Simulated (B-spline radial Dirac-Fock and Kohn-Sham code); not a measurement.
## Kohn-Sham estimates against Dirac-Fock for the levels of Ra²⁸⁺

System: radium as Ra²⁸⁺, configuration 1s2 2s2 2p6 3s2 3p6 3d10 4s2 4p6 4d10 4f14.

The density-functional columns are spherical, spin-unpolarised Dirac-Kohn-Sham results without Breit or QED terms: −ε is minus the orbital energy of the initial state and ΔSCF the difference of two total energies. The reference in the last column comes from multi-electron Dirac-Fock with separately optimised hole states, Breit and Lamb-shift corrections added in first order. All numbers are from a radial finite-basis atomic code, in eV; a selection of levels is shown. For the 1s level of heavy atoms much of the gap between ΔSCF and the reference is the Breit and QED part, -629.4 eV here; for other levels the error of the functional can be larger.

```
     level    LDA −ε  LDA ΔSCF  Dirac-Fock
    K (1s)  104621.4  105353.9    104730.3
   L1 (2s)   19845.8   19997.4     20040.0
L2 (2p1/2)   19161.1   19354.6     19289.2
L3 (2p3/2)   16086.0   16243.1     16246.5
   M1 (3s)    5486.1    5541.0      5605.5
M2 (3p1/2)    5171.3    5229.9      5268.2
M3 (3p3/2)    4469.2    4521.7      4567.0
M4 (3d3/2)    3955.8    4016.8      4030.6
M5 (3d5/2)    3809.7    3868.6      3887.0
   N1 (4s)    1892.8    1923.0      1961.3
N2 (4p1/2)    1751.8    1782.0      1811.0
N3 (4p3/2)    1568.6    1597.0      1627.2
N4 (4d3/2)    1339.2    1367.7      1384.6
N5 (4d5/2)    1304.5    1332.4      1349.9
N6 (4f5/2)    1003.6    1032.3      1031.1
N7 (4f7/2)     994.5    1023.0      1022.6
```

For the outermost level NIST gives 970 ± 50 eV (theoretical); the differences from it are LDA −ε +24.52, LDA ΔSCF +53.00, Dirac-Fock +52.62 eV.

Values without a named source are computed, but for edge energies of neutral atoms, which are taken from tables.
